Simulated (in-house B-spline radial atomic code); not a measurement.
Ionising Pu IV (Pu3+) with different functionals

Computed with a B-spline radial code for spherical atoms: four-component Dirac-Coulomb Hamiltonian, Fermi nucleus of rms radius 5.8948 fm, spin-restricted, spherical fractional occupations for the functionals, and exact exchange of hybrids averaged over the configuration. The ionisation energy is the difference of two self-consistent energies, [Rn] 5f5 → [Rn] 5f4, without Breit or QED terms; ε is the level of the shell that loses the electron (mean over j). The electron is taken from both j subshells in proportion to 2j + 1, so the result is a j average, not the step between ground levels.

```tsv
method	rung	ΔSCF (eV)	-ε(5f) (eV)
PBE0	global hybrid	?	?
B3LYP	global hybrid	34.99	29.62
CAM-B3LYP	range-separated hybrid	34.86	31.43
LC-wPBE	range-separated hybrid	?	?
```

(1) What does LC-wPBE give?

(2) What does PBE0 give?

(3) Among the functionals, which spreads more, the ΔSCF values or the orbital energies?

(4) How do they compare with the NIST value?

## Answers

(1) ΔSCF 34.94 eV, and -ε(5f) = 32.80 eV.

(2) ΔSCF 34.94 eV, and -ε(5f) = 30.02 eV.

(3) The orbital energies: ΔSCF values span about 0.13 eV and the orbital energies 3.18 eV; here energy differences depend much less on the functional than eigenvalues do.

(4) NIST lists 35.0 eV ± 0.4 (semi-empirical, ground level to ground level). Errors run from -0.14 to -0.01 eV; all lie within about twice that uncertainty, so the table can't rank the methods.

Timing: 4 timed runs behind this needed 5.5 to 31 s of wall time each, on one thread (processor not recorded).
